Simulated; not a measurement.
Input (RI-MP2/aug-cc-pVTZ):
A basis named .json is the Basis Set Exchange file of that set.

Input:
```yaml
crystal:
  periodic: [false, false, false]
  atoms:
    - {symbol: C, position_ang: [1.63556815, 0.05486500, 0.11520225]}
    - {symbol: C, position_ang: [0.46822139, -0.75086968, -0.32285805]}
    - {symbol: C, position_ang: [-0.84603114, -0.30944513, 0.29343822]}
    - {symbol: F, position_ang: [-1.13289994, 1.00675974, -0.08397059]}
    - {symbol: H, position_ang: [1.52258125, 1.11061883, 0.31659219]}
    - {symbol: H, position_ang: [2.63304960, -0.35995624, 0.09317250]}
    - {symbol: H, position_ang: [0.35432244, -0.70670829, -1.41792552]}
    - {symbol: H, position_ang: [0.61564495, -1.81003933, -0.08488482]}
    - {symbol: H, position_ang: [-0.80191164, -0.32928802, 1.38458103]}
    - {symbol: H, position_ang: [-1.67413743, -0.93276586, -0.05049448]}
basis:
  gaussian:
    orbitals: aug-cc-pVTZ
    fitting: {mean_field: def2-universal-jkfit, correlation: aug-cc-pVTZ-RIFIT.json}
magnetization: {spin_polarized: true, initial_magnetization: 1}
correlation: {method: mp2, electrons: outside_noble_gas}
```

End of the output:

```
integrals: 0.44 GiB planned
410 factors; integrals over basis functions are off by at most 9.5e-1 eV
mean field: 1.04 GiB planned
mean field evaluation 1: about -5889.9714 eV, gradient 2.4e1 eV
mean field evaluation 2: about -5892.6009 eV, gradient 1.0e1 eV
mean field evaluation 4: about -5893.0939 eV, gradient 9.5e-1 eV
mean field evaluation 8: about -5893.1047 eV, gradient 2.2e-6 eV
mean field -5893.10467109 eV, -216.5676021727 hartree, gradient 2.2e-6 eV, S^2 0.763151; 0 other end points of the search recorded, 0 dependent functions left out
4 core orbitals not correlated
700 factors; their error is unknown
reference -5893.10467109 eV, -216.5676021727 hartree; 13, 12 occupied and 305, 306 virtual orbitals, 700 factors
second order -20.57354676 eV of doubles, -0.00000000 eV of singles
Total energy: -5913.67821785 eV, -217.3236660710 hartree
```
